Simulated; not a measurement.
Input:

Input:
```yaml
crystal:
  periodic: [false, false, false]
  atoms:
    - {symbol: Si, position_ang: [-0.00000000, -0.00000000, -1.08888770]}
    - {symbol: S, position_ang: [0.00000000, 0.00000000, 0.95277674]}
basis:
  gaussian:
    orbitals: def2-TZVPD
hamiltonian:
  xc: {name: wB97X-V}
total_charge: -1
magnetization: {spin_polarized: true, initial_magnetization: 1}
output: {forces: true}
```

Q: What final total energy does it print?

A: -687.61637 Eh (wB97X-V/def2-TZVPD). The basis has 89 functions.
